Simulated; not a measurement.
Consider the redistribution: `O[SiH]([AlH2])S` + `OCB[SiH3]` → `O[SiH]([SiH3])S` + `OC[BH][AlH2]`.

Gas-phase electronic energies from the program, PBE0-D4/def2-TZVP geometries. CBS: MP2 limit from def2 TZ/QZ plus the TZ coupled-cluster correction, frozen cores. One conformer a species, not always the lowest. Close contacts that the SMILES don't draw, and that count in the energies: S···Al 2.49 Å in `O[SiH]([AlH2])S`.

| species | CCSD/def2-SVP energy (Eh) |
| --- | --- |
| `O[SiH]([AlH2])S` | -1006.38441 |
| `OCB[SiH3]` | -430.74679 |
| `O[SiH]([SiH3])S` | -1054.02284 |
| `OC[BH][AlH2]` | -383.09837 |

Q: Work out ΔE.

A: ΔE = (-1054.02284) + (-383.09837) − (-1006.38441) − (-430.74679) = 0.00999 Eh = +26.2 kJ/mol. CCSD(T)/CBS gives +22.3 kJ/mol.

Q: What do rigid-rotor, harmonic-oscillator terms from PBE0-D4/def2-TZVP frequencies (298.15 K, 1 bar) make of the CCSD(T)/CBS value? (Best estimate.)

A: the program gave: ΔZPE = -3.4 kJ/mol, ΔH = +20.7 kJ/mol, ΔS = 18 J/(mol·K), ΔG = +15.3 kJ/mol.

Largest T1 diagnostic among the species: 0.013.

From BLYP to BHLYP (50 % exact exchange), in def2-TZVPP and without D4, ΔE moves by −8.1 kJ/mol. In def2-TZVPP, CCSD(T) changes the Hartree–Fock value by +24.0 kJ/mol (the triples alone add +4.8 kJ/mol) and MP2 changes it by +25.0 kJ/mol.

Wall-clock times of runs on species here (9 to 11 atoms): CCSD(T)/def2-SVP single point (4 runs), 2.4 to 4.8 s each; CCSD(T)/def2-TZVPP single point (4 runs), 77 s to 8.7 min each. They ran on 2 threads of various AMD EPYC and Arm Neoverse processors. The hosts were shared with other jobs. The program was a development build.
